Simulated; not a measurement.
The numbers below are computed, except where a source is named.
No LXXIII, 30 electrons, occupied as [Ar] 3d10 4s2 (the NIST ground configuration). Level of theory: scalar-relativistic Kohn-Sham, r2SCAN, spin-polarised, spherical densities, finite nucleus; meta-GGA in the generalised Kohn-Sham scheme; Fermi nuclear charge, rms radius 5.9 fm (estimated from 0.836 A^(1/3) + 0.57 fm) (a radial shooting solver on a logarithmic mesh with Libxc functionals).

Normalised radial functions P(r) = r R(r), r in bohr:

r	3s	3d
0.0004929	0.5215	0.0000
0.0006217	0.6010	0.0001
0.000784	0.6887	0.0001
0.0009887	0.7838	0.0002
0.001257	0.8881	0.0003
0.001585	0.9912	0.0006
0.001999	1.0912	0.0011
0.002521	1.1796	0.0020
0.003179	1.2445	0.0037
0.004009	1.2695	0.0067
0.005056	1.2334	0.0121
0.006428	1.1053	0.0224
0.008106	0.8676	0.0403
0.01022	0.4980	0.0717
0.01289	-0.0055	0.1259
0.01626	-0.6118	0.2169
0.0205	-1.2373	0.3647
0.02586	-1.7349	0.5939
0.03287	-1.9031	0.9426
0.04146	-1.5313	1.3985
0.05228	-0.5539	1.9461
0.06593	0.8679	2.5015
0.08315	2.2902	2.9147
0.1049	3.1398	3.0064
0.1322	3.0625	2.6651
0.1681	2.1782	1.9295
0.212	1.1311	1.1104
0.2674	0.4046	0.4746
0.3372	0.0926	0.1398
0.4252	0.0123	0.0258
0.5363	0.0008	0.0026
0.6763	0.0000	0.0001

3s: eigenvalue -12296.5 eV, 2 radial nodes at r = 0.0129, 0.0575 bohr, <r> = 0.124 bohr, 90 % of the charge inside 0.182 bohr. 3d: eigenvalue -9491.5 eV, 0 radial nodes, <r> = 0.118 bohr, 90 % of the charge inside 0.181 bohr.

The calculation behind this took 0.15 s (wall time) on one thread (processor not recorded).
